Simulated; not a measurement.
Values are calculated unless marked as measured or tabulated.
Problem. All-electron atom: Cn0.5+ in [He] 2s2 2p5.5 3s2 3p6 3d10 4s2 4p6 4d10 4f14 5s2 5p6 5d10 5f14 6s2 6p6 6d10 7s2 (fractional occupations, a model configuration). Code: a radial shooting solver on a logarithmic mesh with Libxc functionals. Model: Dirac Kohn-Sham, PBE, spin-unpolarised, spherical densities, point nucleus; open shells are shared between the two j in proportion to 2j + 1.

Spin-orbit splittings of the eigenvalues, e(l+1/2) - e(l-1/2), with zeta = 2 splitting/(2l+1) and mean radii in bohr:

| shell | occ. | splitting (eV) | zeta (eV) | <r> j=l-1/2 | <r> j=l+1/2 |
|---|---|---|---|---|---|
| 2p | 5.5 | 10960 | 7305 | 0.03108 | 0.04451 |
| 3p | 6 | ? | ? | 0.09810 | 0.1220 |
| 3d | 10 | 454.8 | 181.9 | 0.1038 | 0.1103 |
| 4p | 6 | 759.3 | 506.2 | 0.2232 | 0.2668 |
| 4d | 10 | 122.6 | 49.05 | 0.2579 | 0.2694 |
| 4f | 14 | 36.33 | 10.38 | 0.2485 | 0.2539 |
| 5p | 6 | 217.7 | 145.1 | 0.4577 | 0.5432 |
| 5d | 10 | 30.87 | 12.35 | 0.5734 | 0.5988 |
| 5f | 14 | 6.578 | 1.879 | 0.6931 | 0.7097 |
| 6p | 6 | 45.32 | 30.22 | 0.9830 | 1.218 |
| 6d | 10 | 3.449 | 1.380 | 1.609 | 1.746 |

Estimate the 3p splitting.

Solution. 2661 eV (zeta = 1774 eV).

Run time: the run behind this took 0.3 s (wall time) on one thread (processor not recorded).
